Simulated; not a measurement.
System: CN, charge 0, multiplicity 2. 
Coordinates optimised at B3LYP-D3(BJ)/def2-TZVP:
```
C
N 1 1.1622
```
Charge 0, spin multiplicity 2.

Basis-set convergence of Hartree-Fock and CCSD correlation energies (hartree) with the program. Correlated levels leave the core frozen unless marked. Open shells are spin-unrestricted. Spin-orbit coupling is left out. Non-relativistic.

The UHF reference is spin-contaminated (<S^2> 0.37 over the pure value in the largest basis). The T1 diagnostic of CCSD in the largest basis is 0.086, which is high, so the coupled-cluster rows are less sure than usual. The program attaches cautions to coupled-cluster runs of this state: large orbital response.

| basis | functions | E(HF) | E(corr, CCSD) |
|---|---|---|---|
| cc-pVDZ | 28 | -92.21304 | -0.26292 |
| cc-pVTZ | 60 | -92.23520 | -0.31199 |
| cc-pVQZ | 110 | -92.24165 | -0.32836 |
| cc-pV5Z | 182 | -92.24290 | -0.33404 |

Extrapolating the two largest sets (X = 4 and 5) as X^-3: E(corr) = (125·(-0.33404) - 64·(-0.32836))/61 = -0.3400 Eh, an estimate of the basis-set limit. The largest set recovers 98.2 % of it, the smallest 77.3 %.
